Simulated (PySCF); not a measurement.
Isomers of [C7H9O2]- (charge -1), one GFN2-xTB conformer each. Single-point energies are computed at PBE0/pcSseg-1 (PySCF, gas phase, no added dispersion term), electronic only.

Task: Rank them by PBE0/pcSseg-1 energy, lowest first (kJ/mol).
A. `[CH:1]#[C:2][CH2:3][C@H:4]([CH2:5][CH3:6])[C:7](=[O:8])[O-:9]` (charge -1) with C2–C3–C4–C5 -85°, C3–C4–C5–C6 74°, C3–C4–C7–O8 -21°
B. `[CH3:1][C@@H:2]1[CH2:3][C:4](=[O:5])[CH:6]=[C:7]([O-:8])[CH2:9]1` (charge -1) with C1–C2–C3–C4 179°, C2–C3–C4–O5 -151°, C3–C4–C6–C7 0°, C6–C7–C9–C2 -29°
C. `[O:1]=[C:2]([O-:3])/[CH:4]=[CH:5]/[CH:6]1[CH2:7][CH2:8][CH2:9]1` (charge -1) with O1–C2–C4–C5 1°, C4–C5–C6–C7 -128°, C5–C6–C7–C8 -131°, C6–C7–C8–C9 11°, C7–C8–C9–C6 -11°, C5–C6–C9–C8 131°

Result: B (0.0), C (131.7), A (174.5).

GFN2-xTB itself gives, in the same order: 0.0, 107.6, 157.7. Both levels put the same isomer lowest; measured from each level's own lowest isomer, the values differ by up to 24.1 kJ/mol (O=C([O-])/C=C/C1CCC1: 107.6 against 131.7).

Timing: 3 timed runs behind this (PBE0/pcSseg-1 NMR shielding; inputs of 18 atoms) took 28 to 64 s of wall time each, on one thread of various Arm Neoverse processors. The hosts were shared with other jobs, which can slow a run.
